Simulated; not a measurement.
`[SeH]C1CO1` + PH₃ → `P[SeH]` + `C1CO1` at 400 K and 1 bar (ligand exchange at the Se–C bond).

Gas-phase electronic energies from the program, PBE0-D4/def2-TZVP geometries. CCSD(T)/CBS adds triple-zeta CCSD(T) − MP2 to the extrapolated MP2 energy (def2 sets, frozen cores). This one scheme is used for every species. For Se outer-core shells are correlated without core-valence functions, which leaves a few kJ/mol of doubt a bond. Scalar relativity is left out up to krypton. One conformer a species, not always the lowest.

| species | CCSD(T)/CBS energy (Eh) | H − E (kJ/mol) | S (J/(mol·K)) |
| --- | --- | --- | --- |
| `[SeH]C1CO1` | -2554.32468 | 169.3 | 330.6 |
| PH₃ | -342.72256 | 77.1 | 221.7 |
| `P[SeH]` | -2743.44381 | 86.8 | 298.2 |
| `C1CO1` | -153.62649 | 167.7 | 257.7 |

H − E and S are ideal-gas, rigid-rotor, harmonic terms from PBE0-D4/def2-TZVP, for one conformer and one mirror image of each species. 1 Eh = 2625.50 kJ/mol, R = 8.31446 J/(mol·K).

By hand: ΔE, ΔH, ΔS and ΔG.

ΔE = (-2743.44381) + (-153.62649) − (-2554.32468) − (-342.72256) = -0.02306 Eh = -60.5 kJ/mol. Δ(H − E) = 86.8 + 167.7 − 169.3 − 77.1 = 8.1, so ΔH = -52.4 kJ/mol. ΔS = 298.2 + 257.7 − 330.6 − 221.7 = 3.6 J/(mol·K). ΔG = -52.4 − 400 × (3.6)/1000 = -53.8 kJ/mol.

By hand: the equilibrium constant, and the temperature at which ΔG would vanish if ΔH and ΔS stayed fixed.

log₁₀ K = −ΔG/(RT ln 10) = 7.0. ΔH and −TΔS have one sign here, so there is no such temperature. One of them is within its doubt of zero, so this could turn.

The number of gas molecules stays the same, so ΔS is small and ΔH decides. A doubt of 5 kJ/mol in ΔE shifts log₁₀ K by 0.7 here. Other conformers and mirror images would add mixing entropy, several J/(mol·K) or more a flexible species. These are equilibria of isolated gas molecules and say nothing of rates. Largest T1 diagnostic: 0.013 (customary marks: 0.02 for closed shells, 0.045 for open ones).

Wall times of runs on species here (4 to 8 atoms): PBE0-D4/def2-TZVP relaxation (4 runs), 2.5 to 16 s each; PBE0-D4/def2-TZVP vibrational analysis (4 runs), 8.5 to 60 s each. They ran on 2 threads of AMD EPYC 9R45 or Intel Xeon Platinum 8259CL (where recorded). Some hosts were shared, and the program was a development build.
